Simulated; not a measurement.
Results of a calculation; reference values are marked as such.
Exchange energies: the exact (Fock) value of the Kohn-Sham orbitals and density-functional approximations, as 100 (|E| - |E exact|)/|E exact|, negative where the magnitude is too small. Species: Rh4+ [Kr] 4d5; Re [Xe] 4f14 5d5 6s2. Code: a radial shooting solver on a logarithmic mesh with Libxc functionals. Model: non-relativistic Kohn-Sham, exchange-only PBE, spin-polarised, spherical densities, point nucleus. Every spin shell is full or empty, so the densities are truly spherical. Functionals are evaluated on that one density, not self-consistently.

functional           Rh4+        Re
exact (hartree)  -132.579  -309.859
LDA                 -5.15     -3.81
PBE                 -0.48     -0.23
PW91                -0.06     +0.16
PW86                -0.18     -0.25
WC                  -0.96     -0.53
SOGGA               -2.42     -1.74
B86b                -0.04     +0.12
G96                 +0.30     +0.57
APBE                +0.29     +0.37
TPSS                -0.27     -0.31
r2SCAN              -0.10     -0.09
MS2                 -0.57     -0.56
TASK                -2.29     -1.81
MVS                 +0.04     +0.14

Timing: of two timed runs behind this, the shorter took 0.46 s of wall time and the longer 0.69 s, on one thread (processor not recorded).
